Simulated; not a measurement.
Cr(C6H5OMe)(CO)3 (C10H8CrO4), relaxed as a singlet with RKS PBE-D4/def2-SVP, starting from the GFN2-xTB geometry. Force threshold 0.03 eV/Å.

The restricted singlet is unstable towards broken spin symmetry in Hartree–Fock (as tested in another run); at PBE-D4/def2-SVP this wasn't settled.

Start:

```xyz
23

Cr   -0.661   -0.834    0.110
C     0.516    1.044   -0.514
O     1.659    1.186   -1.231
C     2.890    0.924   -0.589
C    -0.678    0.977   -1.274
C    -1.914    0.893   -0.636
C    -1.992    0.890    0.770
C    -0.814    0.919    1.517
C     0.444    1.013    0.884
H     3.637    0.921   -1.380
H     2.873   -0.054   -0.098
H     3.141    1.703    0.138
H    -0.600    1.069   -2.349
H    -2.823    0.921   -1.225
H    -2.956    0.906    1.263
H    -0.859    0.974    2.598
H     1.333    1.131    1.490
C     0.441   -1.928   -0.843
O     1.116   -2.672   -1.414
C    -1.877   -2.124   -0.311
O    -2.591   -2.999   -0.555
C    -0.268   -2.024    1.432
O    -0.016   -2.835    2.217
```

```
step  energy (eV)  largest force component (eV/Å)  SCF passes
   1  -47068.1604                           1.637          39
   2  -47068.4700                           0.648          31
   3  -47068.5127                           0.443          23
   4  -47068.5266                           0.242          23
   5  -47068.5345                           0.122          23
   6  -47068.5384                           0.047          23
   7  -47068.5416                           0.074          23
   8  -47068.5428                           0.090          23
   9  -47068.5435                           0.067          24
  10  -47068.5438                           0.025          25
```

Force components are those of the run's own axes.

End:

Cartesian coordinates in Å:
```
Cr -0.662 -0.805 0.139
C 0.513 1.001 -0.563
O 1.623 1.099 -1.323
C 2.895 0.937 -0.704
C -0.722 0.911 -1.278
C -1.946 0.820 -0.563
C -1.966 0.826 0.861
C -0.729 0.843 1.558
C 0.514 0.943 0.863
H 3.640 0.990 -1.518
H 2.973 -0.051 -0.202
H 3.101 1.748 0.028
H -0.690 0.888 -2.374
H -2.888 0.725 -1.123
H -2.913 0.724 1.406
H -0.720 0.771 2.655
H 1.452 0.942 1.429
C 0.646 -1.781 -0.683
O 1.505 -2.381 -1.205
C -1.913 -1.951 -0.539
O -2.721 -2.676 -0.972
C -0.533 -1.912 1.586
O -0.458 -2.611 2.521
```

By distances, no bond broke or formed. The bond that changes most is Cr1–C8, from 2.25 to 2.18 Å (atoms count from 1).

No frequencies were taken in this run, so the end may be a saddle point.

It took 94 s on 4 threads of Arm Neoverse N1 on a shared host.
